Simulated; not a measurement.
Total energies of W(C6H5OMe)2 (C₁₄H₁₆O₂W) from the program at B3LYP-D4/def2-TZVP, gas phase (1 Eh = 27.2114 eV = 2625.5 kJ/mol). The reference geometry is relaxed at PBE-D4/def2-SVP.

Cartesian coordinates in Å:
```
W 0.1043 -0.0364 -0.0582
C -1.4675 -1.7222 -0.5040
O -2.0853 -2.5875 0.3531
C -1.3213 -3.6574 0.8793
C -2.0731 -0.4366 -0.6348
C -1.5263 0.5344 -1.5485
C -0.3725 0.1908 -2.3181
C 0.3057 -1.0415 -2.1004
C -0.2129 -1.9964 -1.1475
H -1.9501 -4.1469 1.6473
H -0.3846 -3.2835 1.3531
H -1.0597 -4.4117 0.1030
H -2.9803 -0.2215 -0.0511
H -2.0301 1.5018 -1.6938
H 0.0648 0.9340 -3.0033
H 1.2293 -1.2717 -2.6539
H 0.2890 -2.9667 -1.0253
C 0.6545 2.0066 0.9587
O 0.1649 3.2591 0.7208
C 0.5764 3.9173 -0.4635
C -0.1084 1.1997 1.8552
C 0.3459 -0.1213 2.2091
C 1.5674 -0.6083 1.6503
C 2.2652 0.1427 0.6629
C 1.7837 1.4472 0.2692
H -0.0312 4.8393 -0.5400
H 0.3931 3.2796 -1.3587
H 1.6521 4.2040 -0.4358
H -1.0253 1.6225 2.2916
H -0.2106 -0.7178 2.9475
H 1.9115 -1.6247 1.8986
H 3.1724 -0.2674 0.1925
H 2.3588 2.0407 -0.4555
```

| state | geometry | energy (Eh) |
| --- | --- | --- |
| charge 0 singlet | reference | -760.97762 |
| charge 1 doublet | reference | -760.78374 |
| charge -1 doublet | reference | -760.95340 |
| charge 0 triplet | relaxed at PBE-D4/def2-SVP | -760.92400 |
| free W atom (quintet) | – | -66.94568 |
| free C atom (triplet) | – | -37.85948 |
| free O atom (triplet) | – | -75.09627 |
| free H atom (doublet) | – | -0.50215 |

In the def2 sets W takes a core potential; there is no spin–orbit coupling. B3LYP takes the VWN-RPA correlation. Single mean-field runs in def2-TZVP are fitted with def2-universal-jkfit.

(1) Work out the vertical ionisation energy to the doublet.

(2) Work out the vertical electron affinity, to the doublet.

(3) Give the fundamental gap IE − EA, the Mulliken electronegativity (IE + EA)/2 and the hardness (IE − EA)/2.

(4) Which of the charge 0 states is lowest, and how far above it are the others?

(5) What is the binding energy per atom against free atoms?

(1) E(charge 1 doublet) − E(charge 0 singlet) = -760.78374 − (-760.97762) = 0.19388 Eh = 5.28 eV. For comparison, −ε of the highest occupied level is 3.80 eV at this level, 1.48 eV less.

(2) E(charge 0 singlet) − E(charge -1 doublet) = -760.97762 − (-760.95340) = -0.02422 Eh = -0.66 eV; negative, so the extra electron isn't bound. The basis lacks diffuse functions, which makes affinities too small.

(3) From the values in Eh: IE − EA = 0.19388 − (-0.02422) = 0.21810 Eh = 5.93 eV; (IE + EA)/2 = 2.31 eV; (IE − EA)/2 = 2.97 eV. The HOMO–LUMO gap of the same run is 3.05 eV, 2.88 eV smaller than the fundamental gap.

(4) The singlet. triplet: -760.92400 − (-760.97762) = 0.05362 Eh = 140.8 kJ/mol. A quintet, which d6 allows, wasn't run and may lie lower.

(5) Atoms: 1 × (-66.94568) + 14 × (-37.85948) + 2 × (-75.09627) + 16 × (-0.50215) = -755.20534 Eh. Binding: -755.20534 − (-760.97762) = 5.77228 Eh = 157.07 eV, or 4.76 eV for each of 33 atoms (no zero-point energy, no counterpoise term).

At B3LYP-D4/def2-TZVP the highest occupied level of the charge -1 doublet lies above zero (up to 2.24 eV). By energy differences it is unbound by 0.66 eV (vertical, against the charge 0 singlet, at B3LYP-D4/def2-TZVP) and held by the finite basis.

Timing: 4 timed runs behind this (B3LYP-D4/def2-TZVP single point; inputs of 33 atoms) took 5.5 to 17 s of wall time each, on one NVIDIA H100 GPU, with 2 threads of AMD EPYC 7R13. Launch command: `dft run in.yaml --threads 2 --pin off --events-out ev --progress --plain --max-ram 32768MiB --backend cuda --devices 0, --max-vram 18GiB`. The hosts and some GPUs were shared, so the times are rough. The program was a development build.
